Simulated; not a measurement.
Ac LXXXI, 9 electrons, occupied as [He] 2s2 2p5 (the NIST ground configuration). Method: scalar-relativistic Kohn-Sham, LB94 model potential, spin-polarised, spherical densities, finite nucleus; open shells are filled with parallel spins first (spin-orbit coupling, left out, can overturn this in heavy ions); Fermi nuclear charge, rms radius 5.6697 fm; computed with a radial shooting solver on a logarithmic mesh with Libxc functionals.

Radial electron density D(r) = 4 pi r^2 rho(r):

r (bohr),D(r) (e/bohr),spin D(r)
0.0007777,12.75,0.000447
0.000863,14.73,0.000654
0.0009576,16.97,0.000949
0.001071,19.73,0.00141
0.001188,22.64,0.00201
0.001319,25.92,0.00287
0.001463,29.60,0.00407
0.001637,34.02,0.00592
0.001816,38.59,0.00835
0.002015,43.62,0.0118
0.002254,49.55,0.0169
0.002501,55.51,0.0237
0.002775,61.88,0.0332
0.003079,68.62,0.0463
0.003444,76.17,0.0660
0.003821,83.34,0.0916
0.00424,90.52,0.127
0.004705,97.52,0.175
0.005263,104.6,0.246
0.005839,110.5,0.337
0.006479,115.4,0.459
0.00719,119.2,0.622
0.008042,121.7,0.858
0.008923,122.4,1.15
0.009901,121.3,1.53
0.01107,118.4,2.05
0.01229,114.2,2.67
0.01363,109.0,3.45
0.01513,103.5,4.40
0.01692,97.85,5.63
0.01878,93.82,6.96
0.02083,91.70,8.47
0.02312,92.01,10.1
0.02586,95.31,12.0
0.02869,100.8,13.7
0.03184,107.8,15.2
0.03561,115.5,16.5
0.03951,121.1,17.2
0.04384,123.5,17.3
0.04865,121.3,16.7
0.05441,113.2,15.4
0.06038,100.6,13.5
0.067,84.29,11.2
0.07434,66.22,8.76
0.08315,47.14,6.23
0.09226,31.67,4.20
0.1024,19.49,2.60
0.1136,10.89,1.47
0.1271,5.167,0.705
0.141,2.286,0.317
0.1564,0.8874,0.125
0.175,0.2723,0.0393
0.1942,0.07696,0.0113
0.2154,0.01820,0.00274
0.239,0.003533,0.000545
0.2674,0.0004735,0.0000749

D(r) has 2 maxima, at r = 0.00878, 0.0442 bohr, and minima at 0.0217 bohr, inside which lie 2.06 electrons.

Timing: the run behind this took 0.1 s on one thread (processor not recorded).
